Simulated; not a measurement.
Species: Ra28+. Configuration: [Kr] 4d10 4f14. All-electron calculation, Dirac Kohn-Sham, exchange-only PBE, spin-unpolarised, spherical densities, finite nucleus; Fermi nuclear charge, rms radius 5.7211 fm. Program: a radial shooting solver on a logarithmic mesh with Libxc functionals.

Normalised radial functions P(r) = r R(r) (large component), r in bohr:

```
   r/bohr * 4d5/2 (the largest magnitude, 1.82, reaches the edge; | marks zero)
0.0008225                             *
 0.001046                             *
  0.00134                             *
 0.001717                             *
 0.002183                             *
 0.002797                             *
 0.003556                             *
 0.004557                             *
 0.005793                             *
 0.007423                             *
 0.009513                             *
  0.01209                             *
   0.0155                             |*
   0.0197                             |*
  0.02525                             |  *
  0.03209                             |   *
  0.04113                             |      *
   0.0527                             |         *
    0.067                             |             *
  0.08585                             |               *
   0.1091                             |               *
   0.1399                             |         *
   0.1778                            *|
   0.2278               *             |
    0.292    *                        |
   0.3712  *                          |
   0.4756        *                    |
   0.6046                 *           |
   0.7748                        *    |
    0.985                            *|
    1.262                             *
```

4d5/2: eigenvalue -1302.6 eV, 1 radial node at r = 0.176 bohr, <r> = 0.380 bohr, 90 % of the charge inside 0.560 bohr.

The run behind this took 0.1 s (wall time) on one thread (processor not recorded).
